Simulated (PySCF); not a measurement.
Ga(H)2(OH)(PH3) (GaH₆OP), SMILES P.[GaH2][OH] (of its parts, which are bonded in the computed structure), neutral, multiplicity 1. Atoms are numbered in the order given.

```xyz
9

Ga    -0.6053    -0.0475     0.6458
H     -0.0434    -0.9871     1.7791
H     -1.9776    -0.1994    -0.0971
O      0.0772     1.6406     0.5360
H      0.7704     1.8151     1.1846
P      1.0025    -0.6840    -1.4198
H      2.3671    -0.3652    -1.1920
H      0.7819     0.2101    -2.4984
H      1.2116    -1.8651    -2.1867
```
Charge 0, spin multiplicity 1.

Coordinates come from a B3LYP-D3(BJ)/def2-SVP optimisation. The structure was generated by enumeration; whether it is a known compound was not checked.

Level of theory: TDA-PBE/def2-SVPD in PySCF 2.14.0.

Vertical excitations. 

Q: List the lowest excited states. (The exact figures need the calculation; the answer reports its results.)

A: 
```
state  energy (eV)  λ (nm)      f                                                                main pairs
-----  -----------  ------  -----  ------------------------------------------------------------------------
S1            5.46     227  0.003                                          HOMO→LUMO 80 %, HOMO→LUMO+1 19 %
S2            5.64     220  0.004                                                          HOMO→LUMO+2 94 %
S3            5.73     216  0.012                                                          HOMO−1→LUMO 85 %
S4            5.81     214  0.048  HOMO→LUMO+1 32 %, HOMO→LUMO+3 25 %, HOMO−1→LUMO+1 12 %, HOMO−1→LUMO 11 %
S5            5.83     213  0.004                                    HOMO−1→LUMO+1 73 %, HOMO−1→LUMO+2 21 %
S6            5.94     209  0.029                   HOMO−1→LUMO+2 53 %, HOMO→LUMO+3 35 %, HOMO−1→LUMO+1 9 %
S7            6.07     204  0.077   HOMO→LUMO+3 35 %, HOMO→LUMO+1 25 %, HOMO−1→LUMO+2 13 %, HOMO−2→LUMO 9 %
S8            6.24     199  0.015                                                        HOMO−1→LUMO+3 96 %
S9            6.54     190  0.026                  HOMO−2→LUMO 40 %, HOMO−2→LUMO+2 28 %, HOMO−2→LUMO+1 26 %
S10           6.62     187  0.011                                    HOMO−2→LUMO+1 51 %, HOMO−2→LUMO+2 43 %
T1            5.13     242      0                                          HOMO→LUMO 77 %, HOMO→LUMO+1 22 %
T2            5.31     233      0                                          HOMO→LUMO+1 69 %, HOMO→LUMO 18 %
T3            5.37     231      0                                                          HOMO→LUMO+2 85 %
T4            5.55     224      0                                                          HOMO−1→LUMO 96 %
```
Triplets are in the Tamm–Dancoff approximation.
